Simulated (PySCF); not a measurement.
Species: C₇H₇FN (doublet state).
Cartesian coordinates in Å at the GFN2-xTB level; atoms count from 1:
```xyz
16
C7H7FN angstrom
C     -1.776   -0.932   -0.422
C     -0.735   -0.330    0.529
C     -0.547    1.191    0.345
C      0.881    1.369   -0.046
C      1.530    0.144   -0.082
C      2.889   -0.046   -0.411
N      3.993   -0.192   -0.679
C      0.636   -0.859    0.258
F      0.909   -2.164    0.339
H     -1.518   -0.710   -1.455
H     -1.816   -2.012   -0.299
H     -2.760   -0.521   -0.208
H     -1.035   -0.574    1.555
H     -0.772    1.744    1.262
H     -1.215    1.583   -0.428
H      1.328    2.319   -0.268
```

As a line formula: `C[C@@H]1C[CH]C(C#N)=C1F` [radical].

Method: UKS B3LYP, pcH-1 on C F H N, non-relativistic, mean-field spin-orbit, GIAO (PySCF 2.14.0). Isolated species at its GFN2-xTB geometry, gas phase. The geometry wasn't refined by DFT: couplings that depend on bond lengths, twists or pyramidal angles can differ widely from those at the functional's own minimum. The SCF solution wasn't tested for stability. ⟨S²⟩ is 0.780 where a pure state has 0.75.

(1) Break the g tensor into its mass correction, gauge correction and orbital-Zeeman/spin–orbit terms.

(2) What are the electron Larmor frequencies g μB B/h along the three axes at 330 mT?

(3) At 9.392 GHz, how far is the centre of the isotropic spectrum from where a free electron (g = 2.002319) resonates?

(4) In a frozen sample, at which fields do the three g values resonate at 9.5, 34, 94 and 263 GHz (hyperfine left aside), and which band first spreads them over more than twice a line width of 1.0 mT?

Results:

(1) 
```csv
Δg (ppm),1,2,3
relativistic mass correction,-177,-177,-177
gauge correction,3,36,34
orbital Zeeman/spin–orbit,-70,1323,1858
total,-243,1182,1716
```

So g = 2.00208, 2.00350, 2.00404 and g_iso = 2.00320; the tensor is rhombic: the two nearest values differ by 27 % of g3 − g1. Axes: g2 points within 3° of the C4–C5 bond.

(2) 9.2471, 9.2537, 9.2562 GHz for g1, g2 and g3, a range of 9.1 MHz.

(3) B = hν/(g μB) with μB/h = 13.99624 MHz/mT gives 335.13 mT for the free electron and 334.98 mT at g_iso, 0.15 mT lower.

(4) 
| band | GHz | B(g3) mT | B(g2) mT | B(g1) mT | spread mT |
| --- | --- | --- | --- | --- | --- |
| X | 9.5 | 338.69 | 338.78 | 339.02 | 0.33 |
| Q | 34.0 | 1212.17 | 1212.49 | 1213.35 | 1.19 |
| W | 94.0 | 3351.28 | 3352.18 | 3354.56 | 3.28 |
| J | 263.0 | 9376.46 | 9378.96 | 9385.64 | 9.18 |

The spread grows in proportion to the frequency. W band is the first where it exceeds 2.0 mT.

Largest spin populations (Mulliken): C4 (+0.69), C8 (+0.54) and C5 (-0.23). The positive populations add up to 1.42 and the negative ones to -0.42, together 2S = 1. The angles at C4 add up to 360.0°, so it is planar; its axial dipolar tensor and the negative coupling of its proton fit spin in a p orbital normal to that plane.

The HOMO–LUMO gaps are 4.07 eV among the α and 5.83 eV among the β orbitals.

Cost: the PySCF run behind this (16 atoms in its input) took 96 s of wall time on one thread of Arm Neoverse V2, with a peak memory of 1.1 GiB. The host was shared, so the time is rough.
